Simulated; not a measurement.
Frontier orbitals of C2H10BN, SMILES `[BH3-][NH+](C)C`.

```xyz
14

B    -0.060    0.023    1.512
N    -0.367   -0.100   -0.078
C    -0.190    1.185   -0.766
C     0.434   -1.158   -0.706
H    -0.290   -1.075    1.978
H     1.113    0.337    1.589
H    -0.810    0.882    1.927
H    -1.346   -0.362   -0.149
H    -0.834    1.926   -0.297
H     0.847    1.496   -0.639
H    -0.423    1.099   -1.831
H     1.486   -0.906   -0.577
H     0.202   -1.251   -1.770
H     0.238   -2.098   -0.193
```

Charge 0, multiplicity 1. The geometry is a stationary point of PBE0-D4/def2-TZVP. Basis def2-TZVPP, the Gaussian-basis code of the program.

| functional | HOMO (eV) | LUMO (eV) |
| --- | --- | --- |
| CAM-B3LYP | -9.16 | 1.25 |

Task: Give HOMO and LUMO (eV) with LDA (SPW92), PBE, revPBE, BLYP, r2SCAN, B97M-V, PBE0, B3LYP, r2SCANh, r2SCAN0, HSE06 (plane-wave form), BHLYP, LC-ωPBE, ωB97X-V, ωB97M-V, HF. (An estimate is asked.)

Result: The calculation gave: 
```
             functional    HOMO   LUMO
            LDA (SPW92)   -6.39  -0.56
                    PBE   -6.34  -0.38
                 revPBE   -6.30  -0.29
                   BLYP   -6.27  -0.38
                 r2SCAN   -6.64   0.29
                 B97M-V   -6.75  -0.22
                   PBE0   -7.69   0.47
                  B3LYP   -7.50   0.13
                r2SCANh   -7.14   0.54
                r2SCAN0   -7.89   0.91
HSE06 (plane-wave form)   -7.28   0.10
                  BHLYP   -9.01   1.11
                LC-ωPBE  -10.56   2.55
                ωB97X-V  -10.21   2.34
                ωB97M-V  -10.05   1.89
                     HF  -11.08   3.09
```

B3LYP here is the variant with VWN-RPA as its local correlation; programs differ in this. LC-ωPBE has ω = 0.4 bohr⁻¹. Positive LUMOs are unbound and depend on the basis.

Wall times of runs on this molecule (14 atoms): PBE0-D4/def2-TZVPP single point, 2.8 s; wB97X-V/def2-TZVPP single point, 7.5 s; B97M-V/def2-TZVPP single point, 9.5 s; wB97M-V/def2-TZVPP single point, 12 s; PBE0-D4/def2-TZVP relaxation, 19 s; PBE0-D4/def2-TZVP vibrational analysis, 2.5 min. They ran on 4 threads of Arm Neoverse V1. The hosts were shared, so the times are rough. The program was a development build.
